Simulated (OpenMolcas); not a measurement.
# d9 ions of charge +2 down a group with 6 hydrogen cyanide (N-bound) ligands in octahedral coordination

```yaml
Program: OpenMolcas
Method: SS-CASPT2, IPEA 0.25 Eh, imaginary shift 0.1 Eh
Spin-orbit_coupling: state interaction with AMFI integrals over the reference wave functions
```

The d shell is active; CASPT2 correlates the ligand valence shells and the outer metal core. Anionic complexes are neutralised by point charges behind the ligands. Distances were set from a Shannon-type radius of the metal (high-spin where two are listed, low-spin for CN, NH3 and NCH) plus a fixed donor radius (NCH 1.38 Å). Ligand basis ANO-RCC-VDZP, DKH2 Hamiltonian. States (labels of O, the rotations of Oh). Energies in cm-1 above the lowest state or level, χT in cm3 K/mol; 10Dq is the gap between the two states. Spin-only χT is S(S+1) / 2 for the spin of the ground state.

```tsv
Ion	Shell	R (Å)	Metal basis	Ground state	First state of that spin	10Dq	First gap with spin-orbit (degeneracies)	χT at 300 K	Spin-only χT
Cu2+	3d9	2.11	ANO-RCC-VTZP	2E	2T2 8860	8859	8160 (4, 2)	0.540	0.375
Ag2+	4d9	2.32	ANO-RCC-VDZP	2E	2T2 12910	12914	11500 (4, 2)	0.572	0.375
```

The rows also differ in their metal basis, so part of each step comes from that.

|10Dq| changes by a factor of 12914 / 8859 = 1.46 from Cu2+ to Ag2+.

χT departs most from the spin-only value for Ag2+, by +0.197 cm3 K/mol.

Over all roots computed the reference weight is 0.57 in Cu2+, 0.57 in Ag2+; a low but even weight reflects the number of correlated electrons. An orbital doublet at a regular site is open to a Jahn-Teller distortion, which this geometry leaves out. Ligand-to-metal charge-transfer states are missing. No π* orbital is active, which lowers the field, and the bond length is a model value, so 10Dq can be off either way by tens of per cent, and charge-transfer states below the high d-d states are missing. Free-ion shares, where given, are those of the reference states; single-state CASPT2 does not remix them. A single d shell leaves out the double-shell effect, which counts most for late 3d ions, where the CASPT2 field can be off either way by tens of per cent (holds for Cu2+). With one d shell and no ligand orbital active, 10Dq can be off by tens of per cent for divalent 3d ions, low with halides held by bare charges and at times high in hosts, and the orbital part of g and χT goes as 1/10Dq (holds for Cu2+). With one d shell and no ligand orbital active, 10Dq can be off by a tenth or more (holds for Ag2+). No measured value stands beside these numbers; the geometry is a model, was not optimised and need not be the one that this ion takes.

Cost: of two timed runs behind this (inputs of 19 atoms), the shorter needed 64 s of wall time and the longer 95 s, on one thread of Arm Neoverse V1 or Arm Neoverse V2. Launch command: `OMP_NUM_THREADS=1 MOLCAS_MEM=2457 MOLCAS_PROJECT=a pymolcas a.inp > a.log`. The machines were shared with other jobs.
